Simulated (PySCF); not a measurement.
Method: B3LYP-D3(BJ)/def2-TZVP // PBE-D3(BJ)/def2-SVP in PySCF. Gas-phase values, no solvent. One relaxed conformer stands for a flexible species; it need not be the lowest. B3LYP has the VWN-RPA correlation part, as in Gaussian. 

Reference species: [Hf(F)3(CH3)] (neutral, multiplicity 1).

```
Property                                                        Value
------------------------------------------------------------  -------
mean distance from the central atom to its bonded neighbours  1.991 Å
coordination number                                                 4
```

Changed species: [Hf(F)3(OCH3)] (Y = OCH3; the reference has Y = CH3).

Q: What does the change do to the mean distance from the central atom to its bonded neighbours and coordination number?

A: the mean distance from the central atom to its bonded neighbours decreases by 0.067 Å, to 1.924 Å; the coordination number stays essentially unchanged.
